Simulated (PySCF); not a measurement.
Radial density of Es⁹²⁺ (einsteinium, charge +92)

UHF, [He] 2s2 2p3, high-spin 4S determinant. Calculation: PySCF 2.14, in an uncontracted even-tempered set (18 s from 87 bohr⁻², ratio 2.2; 13 p from 110 bohr⁻², ratio 2.2; 5 d from 410 bohr⁻², ratio 2.4; 5 f from 620 bohr⁻², ratio 2.4; 4 g from 930 bohr⁻², ratio 2.4); the spin-free X2C one-electron Hamiltonian (Gaussian nucleus).

| r (bohr) | 4πr²ρ (e/bohr) | 4πr²(ρα − ρβ) |
| --- | --- | --- |
| 0.0108 | 119.5 | 11.7464 |
| 0.0182 | 81.06 | 32.6203 |
| 0.0306 | 96.38 | 57.8248 |
| 0.0515 | 83.91 | 46.4893 |
| 0.0866 | 17.07 | 9.6158 |
| 0.146 | 0.3066 | 0.1967 |
| 0.245 | 0.0001253 | 0.0001 |

Densities and radii are taken from the X2C orbitals without a picture-change correction, which distorts them close to the nucleus.

Spin-orbit coupling, which splits the p, d and f shells strongly at this Z, is absent. Spin-orbit coupling is strong in this species (close to jj coupling), so the high-spin LS determinant is a model state, not a physical level.
